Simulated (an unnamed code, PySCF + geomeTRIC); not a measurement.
Another site gives an ion 1.90 eV lower (`C=CC#[NH+]`) at the level frozen-core CCSD(T)/cc-pVTZ // r2SCAN-D4/def2-TZVP (unnamed code).

Species: C$_{3}$H$_{4}$N, SMILES `C[CH+]C#N` (not the most basic site) (charge 1, multiplicity 1).

### Question
Give a relaxed geometry from r2SCAN-D4/def2-TZVP (PySCF + geomeTRIC).

### Answer
the end point of this relaxation (outside a Z-matrix the atoms follow the SMILES, hydrogens last).
Bonded distances (Å): C1–C2 1.426, C1–H5 1.112, C1–H6 1.085, C1–H7 1.112, C2–C3 1.386, C2–H8 1.094, C3–N4 1.167. Angles (°): C2–C1–H5 107.5, C2–C1–H6 116.5, C2–C1–H7 107.5, H5–C1–H6 112.8, H5–C1–H7 98.0, H6–C1–H7 112.8, C1–C2–C3 124.0, C1–C2–H8 119.9, C3–C2–H8 116.1, C2–C3–N4 179.7.
